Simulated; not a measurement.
## Abstraction of Cl: C3H7Cl + GaHCl → C3H7 + GaHCl2

Species: C3H7Cl (2-chloropropane) `CC(C)Cl`, singlet; GaHCl `[Cl][GaH]`, doublet; C3H7 (methylethyl) `C[CH]C`, doublet; GaHCl2 `[Cl][GaH][Cl]`, singlet. A radical takes Cl: the energy is the difference in strength between the C–Cl bond broken and the Ga–Cl bond made.

Shapes, held fixed at every level: PBE0-D4/def2-TZVP. Programs: an electronic-structure code. The zero-point and thermal change to 298 K, harmonic and unscaled (PBE0-D4/def2-TZVP), is -6.3 kJ/mol.

(1) Estimate ΔH(298 K) of this reaction.

Answers

(1) The highest level, CCSD(T)/def2-TZVPP, gives ΔH(298 K) = -81.6 kJ/mol; the levels span -114.4 to -69.1. The column of differences is taken from that level and isn't an error. No measured value is set beside it here. Open shells run unrestricted. Relativity is left out for Ga. Outer-core shells of Ga are correlated in most correlated rows, in sets that cover them unevenly.

```
              level                    kind  ΔH(298 K) (kJ/mol)  less CCSD(T)/def2-TZVPP
      HF/def2-TZVPP            Hartree–Fock              -114.4                    -32.8
  PBE-D4/def2-TZVPP                     GGA               -69.1                    +12.5
B3LYP-D4/def2-TZVPP           global hybrid               -78.1                     +3.5
 PBE0-D4/def2-TZVPP           global hybrid               -79.2                     +2.4
 wB97M-V/def2-TZVPP  range-separated hybrid               -74.0                     +7.6
  B2PLYP/def2-TZVPP           double hybrid               -81.8                     -0.2
   CCSD(T)/def2-SVP   coupled cluster or CI               -88.3                     -6.7
 CCSD(T)/def2-TZVPP   coupled cluster or CI               -81.6                      0.0
```

Run times: 32 timed runs behind this (inputs of 3 to 11 atoms) took 1.8 s to 6.8 min of wall time each (median 4.9 s), on 2 threads of Arm Neoverse V1 (where recorded). Of these: PBE-D4/def2-TZVPP single point (4 runs), 1.8 to 3.8 s each; CCSD(T)/def2-SVP single point (4 runs), 1.9 to 4.9 s each; wB97M-V/def2-TZVPP single point (4 runs), 8.5 to 16 s each; CCSD(T)/def2-TZVPP single point (4 runs), 12 s to 6.8 min each. Each time covers all that its run computed. Some hosts were shared, so the times are rough. The program was a development build.
